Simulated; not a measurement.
Results at the PBE0-D4/def2-TZVP geometry: HOMO energy (B3LYP/def2-TZVPP) -8.60 eV; LUMO energy (PBE0/def2-TZVPP) -0.42 eV; HOMO–LUMO gap (PBE0/def2-TZVPP) 8.40 eV.

Each molecule was computed in one conformer, which needn't be the lowest.

Question: Which molecule gave them?
A. `CC(C)(C)[O][Hf]([F])([F])[F]`
B. `C#[C][Hf]([OH])([Cl])[N](C)C`
C. `[OH][Hf]([F])([Cl])[SeH]`
D. `CC(C)(C)[CH2][Hf]([F])([F])[F]`

Answer: A. The others give `[OH][Hf]([F])([Cl])[SeH]`: -7.14, -1.15, 6.24; `C#[C][Hf]([OH])([Cl])[N](C)C`: -6.57, -1.09, 5.68; `CC(C)(C)[CH2][Hf]([F])([F])[F]`: -7.52, -0.59, 7.14.

B3LYP here is the variant with VWN-RPA as its local correlation; programs differ in this.

Wall time of a run on species here: PBE0-D4/def2-TZVP vibrational analysis, 2.9 min. It ran on one NVIDIA H100 GPU, with 2 threads of AMD EPYC 7R13. Shared host and GPU; development build.
